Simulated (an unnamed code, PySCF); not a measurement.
Pair of molecules: H2O (SMILES O) (first 3 atoms) with CHF3 (SMILES FC(F)F); geometry from B3LYP-D3(BJ)/def2-TZVP.
(charge 0, multiplicity 1):
```xyz
8

O      0.208    -0.057     0.033
H      0.331     0.773    -0.439
H      0.694    -0.718    -0.472
F      0.616     1.141     3.667
C      0.225    -0.089     3.290
F     -0.899    -0.393     3.962
F      1.180    -0.961     3.660
H      0.064    -0.128     2.213
```

Counterpoise-corrected where a basis set is named; no monomer relaxation.

Correlated levels freeze the cores. CBS: X⁻³ extrapolation of the correlation energy, Hartree–Fock from the larger set.

Codes used: unnamed code (Gaussian orbitals); PySCF for the dispersion terms.

Question: What is the computed interaction energy (r2SCAN-D3(BJ)/def2-TZVPPD)?

Answer: -13 kJ/mol

The unnamed code is an electronic-structure program.
